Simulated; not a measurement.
Program: an electronic-structure code.

Input:

```yaml
crystal:
  periodic: [false, false, false]
  atoms:
    - { symbol: C, position_ang: [-0.089692, 1.322173, -1.139972] }
    - { symbol: C, position_ang: [-0.001904, 0.351502, -0.21188] }
    - { symbol: "N", position_ang: [0.845404, -0.072519, 0.837427] }
    - { symbol: Si, position_ang: [-0.519255, -1.260534, 0.672074] }
    - { symbol: H, position_ang: [-0.928363, 1.36001, -1.835254] }
    - { symbol: H, position_ang: [0.668656, 2.107823, -1.223896] }
    - { symbol: H, position_ang: [1.832021, 0.100646, 1.017428] }
    - { symbol: H, position_ang: [-0.238026, -2.601505, 0.03909] }
    - { symbol: H, position_ang: [-1.480241, -1.353897, 1.827782] }
magnetization:
  spin_polarized: true
  initial_magnetization: 1
basis:
  gaussian: { orbitals: "6-31G" }
hamiltonian:
  xc: blyp
neb:
  order_check: false
  images: 5
  f_tol: 0.05
  max_iterations: 8
  max_displacement: 0.02
  optimiser: fire
  final_atoms:
    - { symbol: C, position_ang: [-0.08866651, 1.32109126, -1.14123957] }
    - { symbol: C, position_ang: [-0.00193547, 0.35077216, -0.21251576] }
    - { symbol: "N", position_ang: [0.84580963, -0.07292528, 0.83669765] }
    - { symbol: Si, position_ang: [-0.51998178, -1.26031251, 0.67217335] }
    - { symbol: H, position_ang: [0.6707262, 2.10566184, -1.22474137] }
    - { symbol: H, position_ang: [-0.93086719, 1.36349649, -1.8318265] }
    - { symbol: H, position_ang: [1.83273714, 0.10039459, 1.01616046] }
    - { symbol: H, position_ang: [-0.23895932, -2.60138699, 0.03925887] }
    - { symbol: H, position_ang: [-1.48026268, -1.35309256, 1.82883188] }
  initial_path:
    images:
      - { positions_ang: [[-0.089692, 1.322173, -1.139972], [-0.001904, 0.351502, -0.21188], [0.845404, -0.072519, 0.837427], [-0.519255, -1.260534, 0.672074], [-0.928363, 1.36001, -1.835254], [0.668656, 2.107823, -1.223896], [1.832021, 0.100646, 1.017428], [-0.238026, -2.601505, 0.03909], [-1.480241, -1.353897, 1.827782]] }
      - { positions_ang: [[-0.0926684, 1.28512257, -1.1189603], [-0.03157378, 0.33891962, -0.19953347], [0.72367335, -0.02943131, 0.88299556], [-0.4942016, -1.24223243, 0.60404179], [-0.88983829, 1.60540446, -1.56885806], [0.6638675, 1.83600913, -1.4423999], [1.72876674, 0.02094824, 0.96781962], [-0.00917993, -2.51693865, 0.12567446], [-1.51024558, -1.34410262, 1.73201931]] }
      - { positions_ang: [[-0.09564481, 1.24807214, -1.0979486], [-0.06124356, 0.32633724, -0.18718694], [0.6019427, 0.01365638, 0.92856412], [-0.4691482, -1.22393086, 0.53600958], [-0.85131359, 1.85079892, -1.30246212], [0.659079, 1.56419526, -1.66090381], [1.62551249, -0.05874953, 0.91821123], [0.21966613, -2.4323723, 0.21225891], [-1.54025017, -1.33430825, 1.63625661]] }
      - { positions_ang: [[-0.09862121, 1.21102171, -1.0769369], [-0.09091334, 0.31375486, -0.17484041], [0.48021206, 0.05674407, 0.97413268], [-0.4440948, -1.20562929, 0.46797737], [-0.81278888, 2.09619338, -1.03606617], [0.6542905, 1.29238139, -1.87940771], [1.52225823, -0.13844729, 0.86860285], [0.4485122, -2.34780595, 0.29884337], [-1.57025475, -1.32451387, 1.54049392]] }
      - { positions_ang: [[-0.09530298, 1.24771156, -1.09837112], [-0.06125405, 0.32609396, -0.18739886], [0.60207791, 0.01352095, 0.928321], [-0.46939046, -1.22385703, 0.5360427], [-0.31828386, 2.09934953, -1.09895791], [0.1259046, 1.31608642, -1.86354731], [1.6257512, -0.05883333, 0.91778872], [0.21935502, -2.43233296, 0.2123152], [-1.5402574, -1.3340401, 1.63660657]] }
      - { positions_ang: [[-0.09198475, 1.28440141, -1.11980535], [-0.03159476, 0.33843306, -0.19995731], [0.72394377, -0.02970216, 0.88250933], [-0.49468612, -1.24208477, 0.60410802], [0.17622117, 2.10250569, -1.16184964], [-0.4024813, 1.33979146, -1.8476869], [1.72924417, 0.02078063, 0.96697459], [-0.00980215, -2.51685997, 0.12578704], [-1.51026004, -1.34356633, 1.73271923]] }
      - { positions_ang: [[-0.08866651, 1.32109126, -1.14123957], [-0.00193547, 0.35077216, -0.21251576], [0.84580963, -0.07292528, 0.83669765], [-0.51998178, -1.26031251, 0.67217335], [0.6707262, 2.10566184, -1.22474137], [-0.93086719, 1.36349649, -1.8318265], [1.83273714, 0.10039459, 1.01616046], [-0.23895932, -2.60138699, 0.03925887], [-1.48026268, -1.35309256, 1.82883188]] }
```

Run as:

```bash
$ dft run input.yaml --threads 1 --pin off --max-ram 2048MiB --backend cpu --events-out ev --progress --plain --runs-dir out
```

Task: Does this input run?

Result: The program refused the input.

```
Error: a molecule whose nuclei and cores have a total charge of 38 cannot have a net charge of 0 together with 1 unpaired electrons
```

The BLYP/6-31G path search behind this (9 atoms in its input) lasted 0.03 s of wall time on one thread of Arm Neoverse V2. The host was shared with other jobs. The program was a development build.
